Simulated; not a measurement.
Reactions of `BB(C)CC`.

Gas-phase electronic energies from the program, PBE0-D4/def2-TZVP geometries. CCSD(T)/CBS adds triple-zeta CCSD(T) − MP2 to the extrapolated MP2 energy (def2 sets, frozen cores). This one scheme is used for every species. def2 core potentials past Kr. For Ga, Mg, Te outer-core shells are correlated without core-valence functions, which leaves a few kJ/mol of doubt a bond. Scalar relativity is left out up to krypton. Each species was taken in one conformer, which may not be the lowest.

Question: Order these by ΔE at CCSD(T)/CBS, lowest first. (An estimate is asked.)
A. `BB(C)CC` + `C[SiH2][NH][AlH2]` → `C[SiH2][N](C)[AlH2]` + `BBCC`
B. `BB(C)CC` + `C[O][Mg][OH]` → `C[O][Mg][O]C` + `BB(C)C`
C. `BB(C)CC` + `[NH2][GaH2]` → `CC[NH][GaH2]` + `BBC`
D. `BB(C)CC` + H₂Te → `B[TeH]` + `CBCC`
E. `BB(C)CC` + `N=C[SiH3]` → `B[SiH2]C=N` + `CBCC`
F. `BB(C)CC` + `C=CN[SiH3]` → `BN([SiH3])C=C` + `CBCC`
G. `BB(C)CC` + `C[SiH2]BO` → `BC[SiH2]BO` + `CBCC`
H. `BB(C)CC` + `FB(S)Cl` → `CSB(F)Cl` + `BB(C)C`

Answer: F (-1.56 eV), D (-0.98 eV), G (-0.37 eV), H (-0.03 eV), E (+0.07 eV), B (+0.53 eV), C (+0.70 eV), A (+0.95 eV).

Largest T1 diagnostic: 0.015, for `B[TeH]`.

Wall times of runs on species here: PBE0-D4/def2-TZVP vibrational analysis (17 runs), 1.5 s to 5.7 min each. They ran on 2 to 4 threads of various AMD EPYC, Arm Neoverse and Intel Xeon processors (where recorded), plus one NVIDIA H100 GPU for 2 of the runs. Some shared hosts and GPUs; development build.
